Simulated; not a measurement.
`C[B](C)[SnH3]` + CH₃NH₂ → `C[NH][SnH3]` + `CBC`  (cleavage of the Sn–B bond)

Isolated molecules relaxed with PBE0-D4/def2-TZVP; ΔE leaves out vibrations. CCSD(T)/CBS adds triple-zeta CCSD(T) − MP2 to the extrapolated MP2 energy (def2 sets, frozen cores). DFT in def2-TZVPP. Elements past krypton have def2 core potentials. For Sn outer-core shells are correlated without core-valence functions, which leaves a few kJ/mol of doubt a bond.

(1) Is it downhill or uphill in electronic energy at CCSD(T)/CBS, and by how much? (Estimate.)

(2) What do these levels give: PBE-D4, PBE0-D4, ωB97X-V, B2PLYP, PBE, PBE0, MP2/def2-TZVPP, CCSD/def2-TZVPP, CCSD(T)/def2-TZVPP, MP2/def2-QZVPP, MP2/CBS(def2), CCSD/CBS(def2)? (Best estimate.)

Largest T1 diagnostic among the species: 0.012.

## Answers

(1) The calculation gave: Uphill: ΔE = +8.4 kJ/mol.

(2) The calculation gave: PBE-D4 16.1, PBE0-D4 15.8, ωB97X-V 5.0, B2PLYP 3.7, PBE 14.8, PBE0 14.4, MP2/def2-TZVPP 6.1, CCSD/def2-TZVPP 7.7, CCSD(T)/def2-TZVPP 8.1, MP2/def2-QZVPP 5.9, MP2/CBS(def2) 6.5, CCSD/CBS(def2) 8.0 kJ/mol.

In def2-TZVPP, CCSD(T) changes the Hartree–Fock value by +12.3 kJ/mol (the triples alone add +0.4 kJ/mol) and MP2 changes it by +10.4 kJ/mol.

Wall times of runs on species here (7 to 13 atoms): PBE-D4/def2-TZVPP single point (4 runs), 1.1 to 2.7 s each on 2 to 4 threads; PBE0-D4/def2-TZVP vibrational analysis (3 runs), 25 s to 2.1 min each on 2 threads. The processor was Arm Neoverse V2 (where recorded). Some hosts were shared, and the program was a development build.
